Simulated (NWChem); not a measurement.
|  | SMILES | formula | geometry optimised at |
|---|---|---|---|
| A | S(O)(=O)(=O)O | H2SO4 | PBE0/def2-SVP |
| B | O[Si][SiH3] | Si2H4O, singlet | PBE0/def2-SVP |
| C | CC(F)(F)F | C2H3F3 | PBE0/def2-SVP |
| D | NC(N)=S | CH4N2S | PBE0/def2-SVP |

**Question.** Rank by solvation free energy in water, lowest first, as NWChem gives it at PBE0/def2-SVP with SMD on gas-phase geometries. Flexible species stand in one conformer each, which need not be the lowest.

**Answer.** A (-13.9 kcal/mol), D (-11.8 kcal/mol), B (-3.6 kcal/mol), C (0.4 kcal/mol)
